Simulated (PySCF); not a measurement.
SnHMe2(NHMe): computed shieldings and shifts

SnHMe2(NHMe), C3H11NSn, point group C1.

Cartesian coordinates in Å; atom numbers follow the order of the lines, from 1:
```xyz
16

Sn    0.076    0.566    0.472
H     0.166    0.576    2.191
C     2.057    0.370   -0.365
H     2.680    1.228   -0.072
H     2.001    0.332   -1.462
H     2.535   -0.551   -0.002
C    -0.926    2.296   -0.311
H    -0.433    3.215    0.038
H    -1.972    2.304    0.025
H    -0.904    2.282   -1.410
N    -1.129   -1.027    0.009
C    -0.744   -2.368    0.376
H    -1.496   -0.985   -0.938
H     0.099   -2.805   -0.202
H    -0.447   -2.399    1.438
H    -1.595   -3.067    0.277
```

GIAO calculations in PySCF 2.14.0 with density-fitted response routines on the PBE0-D3(BJ)/def2-SVP structure: isolated species, scalar relativity only through the core potential, equivalent atoms averaged; basis pcSseg-1 (def2-TZVP on Sn).

Question: Give the isotropic shieldings (ppm) with KT2, PBE0.

Answer: 
```
             atoms                             environment    KT2   PBE0
               N11             nitrogen bonded to C, Sn, H  235.9  249.2
               C12                 carbon bonded to N, 3 H  145.3  148.5
             C3/C7                carbon bonded to Sn, 3 H  189.0  191.7
                H2       hydrogen on a Sn bonded to 2 C, N  25.91  26.21
       H14/H15/H16        hydrogen on a carbon bonded to N  28.18  28.45
H4/H5/H6/H8/H9/H10       hydrogen on a carbon bonded to Sn  30.99  31.13
               H13  hydrogen on a nitrogen bonded to C, Sn  31.74  32.11
HOMO–LUMO gap (eV)                                       –   4.45   6.74
```

Question: And the chemical shifts, against references computed in the same way?

Answer: 
| atoms | nucleus, reference | KT2 | PBE0 |
| --- | --- | --- | --- |
| N11 | 15N, NH3 | 28.4 | 16.5 |
| C12 | 13C, TMS | 38.0 | 35.9 |
| C3/C7 | 13C, TMS | -5.8 | -7.3 |
| H2 | 1H, TMS | 5.27 | 5.06 |
| H14/H15/H16 | 1H, TMS | 3.00 | 2.81 |
| H4/H5/H6/H8/H9/H10 | 1H, TMS | 0.19 | 0.14 |
| H13 | 1H, TMS | -0.56 | -0.85 |

Question: Which part of the shielding of N11 depends on the functional?

Answer: Diamagnetic: KT2 322, PBE0 322 ppm; paramagnetic: KT2 -87, PBE0 -73 ppm. The diamagnetic part, set mainly by inner electrons, hardly moves; the paramagnetic part goes with low-lying magnetically allowed excitations and carries the spread.

Sn is described by an effective core potential, so it has no shielding of its own here; spin–orbit effects on the atoms bonded to it, which can be large, are absent, and the values of these neighbours are rough. Experimental scales use liquid or dissolved standards, which lie at an offset from isolated NH3 (liquid NH3: subtract about 20 ppm).

Wall-clock times with 16 atoms in the input: PBE0/pcSseg-1 Sn:def2-TZVP NMR shielding, 26 s; KT2/pcSseg-1 Sn:def2-TZVP NMR shielding, 31 s. They ran on one thread of Arm Neoverse V1. The times give a sense of scale, and aren't a controlled comparison. The hosts were shared with other jobs, which can slow a run.
